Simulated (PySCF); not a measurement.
From results back to the method.

Compound: Cu(CO)(NH2), CH₂CuNO (singlet state).
SMILES: `[NH2][Cu]<-[C-]#[O+]`

The closed-shell ground state was solved 3 times with PySCF (density fitting, gas phase), always in the pcSseg-1 (pcSseg-2 on Cu) basis (134 functions), with these functionals: B3LYP, PBE and PBE0. Geometry: PBE0-D3(BJ)/def2-SVP; no solvent, vibrations or thermal averaging.

| row | total energy (Eh) | HOMO (eV) | LUMO (eV) | dipole (D) |
| --- | --- | --- | --- | --- |
| P | -1809.9080 | -5.40 | -2.08 | 1.08 |
| Q | -1809.4423 | -4.60 | -2.70 | 0.34 |
| R | -1809.4100 | -5.58 | -1.85 | 1.28 |

Question: Which functional belongs to which row?

Answer: P = B3LYP, Q = PBE, R = PBE0. By rising HOMO–LUMO gap: PBE (GGA) 1.90 eV; B3LYP (global hybrid, 20 % exact exchange) 3.32 eV; PBE0 (global hybrid, 25 % exact exchange) 3.73 eV. Total energies of different functionals aren't bounds to one another; each is stationary for its own functional.

Wall-clock times with 6 atoms in the input: B3LYP/pcSseg-1 Cu:pcSseg-2 NMR shielding, 6 s; PBE0/pcSseg-1 Cu:pcSseg-2 NMR shielding, 8.6 s; PBE/pcSseg-1 Cu:pcSseg-2 NMR shielding, 9.6 s. They ran on one thread (processor not recorded). The times give a sense of scale, and aren't a controlled comparison.
